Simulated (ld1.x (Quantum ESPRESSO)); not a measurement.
**Scattering properties, PAW potential for Fe**

Fe (Z = 26), PAW, made with ld1.x (Quantum ESPRESSO) 7.5 (PBE, scalar-relativistic). Core [Ne], reference 3s2 3p6 3d6 4s0 4p0 (charge +2). Waves: 3s (bound): rcut 1.05, rcutus 1.10 bohr; 4s (bound, empty): rcut 1.05, rcutus 1.10 bohr; 3p (bound): rcut 1.50, rcutus 1.75 bohr; 4p (bound, empty): rcut 1.50, rcutus 1.75 bohr; 3d (bound): rcut 1.65, rcutus 1.75 bohr; 3d channel at 0.3 Ry: rcut 1.65, rcutus 1.75 bohr. Local part: all-electron potential smoothed inside 1.60 bohr (lloc = -1). Core correction: Bessel-smoothed model core, default radius (core density twice the valence density). Augmentation charge: BESSEL, radius 0.75 bohr.

The phase is arctan(r·u′/u) with u = r·R(r), unwrapped; energies in Ry, scanned from -10 to 5 Ry. A pole is an energy at which the radial function vanishes at the test radius. The pseudo phase is shifted by a multiple of π to meet the all-electron one at the reference energy, and phase errors are pseudo minus all-electron; the curves can meet again beyond the range given. Levels narrower than the energy grid can be missing from the lists of poles.

| channel | radius (bohr) | reference energy (Ry) | poles, all-electron | poles, pseudo | unbroken range about the reference energy with phases within 0.05 rad | phase error 1 Ry above the reference energy (rad) |
| --- | --- | --- | --- | --- | --- | --- |
| s | 1.89 | -1.48 | -8.16, 4.61 | -8.16, 4.61 | the whole range | -0.000 |
| p | 1.89 | -1.05 | -5.58 | -5.57 | below 0.7 | +0.011 |
| d | 1.89 | -1.89 | -1.38 | -1.38 | the whole range | -0.000 |

Phases in the p channel:

```json
{"E (Ry)": "-10.00", "all-electron": "1.373", "pseudo": "1.377"}
{"E (Ry)": "-9.52", "all-electron": "1.366", "pseudo": "1.369"}
{"E (Ry)": "-9.04", "all-electron": "1.357", "pseudo": "1.360"}
{"E (Ry)": "-8.56", "all-electron": "1.345", "pseudo": "1.349"}
{"E (Ry)": "-8.08", "all-electron": "1.331", "pseudo": "1.336"}
{"E (Ry)": "-7.60", "all-electron": "1.312", "pseudo": "1.317"}
{"E (Ry)": "-7.12", "all-electron": "1.283", "pseudo": "1.288"}
{"E (Ry)": "-6.64", "all-electron": "1.224", "pseudo": "1.230"}
{"E (Ry)": "-6.16", "all-electron": "0.971", "pseudo": "0.981"}
{"E (Ry)": "-5.68", "all-electron": "-1.472", "pseudo": "-1.472"}
{"E (Ry)": "-5.20", "all-electron": "-1.707", "pseudo": "-1.704"}
{"E (Ry)": "-4.72", "all-electron": "-1.770", "pseudo": "-1.767"}
{"E (Ry)": "-4.24", "all-electron": "-1.809", "pseudo": "-1.806"}
{"E (Ry)": "-3.76", "all-electron": "-1.843", "pseudo": "-1.840"}
{"E (Ry)": "-3.28", "all-electron": "-1.877", "pseudo": "-1.874"}
{"E (Ry)": "-2.80", "all-electron": "-1.916", "pseudo": "-1.914"}
{"E (Ry)": "-2.32", "all-electron": "-1.965", "pseudo": "-1.963"}
{"E (Ry)": "-1.84", "all-electron": "-2.028", "pseudo": "-2.027"}
{"E (Ry)": "-1.36", "all-electron": "-2.117", "pseudo": "-2.117"}
{"E (Ry)": "-0.88", "all-electron": "-2.251", "pseudo": "-2.251"}
{"E (Ry)": "-0.40", "all-electron": "-2.469", "pseudo": "-2.466"}
{"E (Ry)": "0.08", "all-electron": "-2.835", "pseudo": "-2.818"}
{"E (Ry)": "0.56", "all-electron": "-3.355", "pseudo": "-3.312"}
{"E (Ry)": "1.04", "all-electron": "-3.828", "pseudo": "-3.772"}
{"E (Ry)": "1.52", "all-electron": "-4.129", "pseudo": "-4.075"}
{"E (Ry)": "2.00", "all-electron": "-4.309", "pseudo": "-4.259"}
{"E (Ry)": "2.48", "all-electron": "-4.422", "pseudo": "-4.375"}
{"E (Ry)": "2.96", "all-electron": "-4.499", "pseudo": "-4.454"}
{"E (Ry)": "3.44", "all-electron": "-4.555", "pseudo": "-4.511"}
{"E (Ry)": "3.92", "all-electron": "-4.598", "pseudo": "-4.553"}
{"E (Ry)": "4.40", "all-electron": "-4.632", "pseudo": "-4.587"}
{"E (Ry)": "4.88", "all-electron": "-4.660", "pseudo": "-4.614"}
```

Cost: the calculation behind this took 1.9 s (wall time) on one thread (processor not recorded).
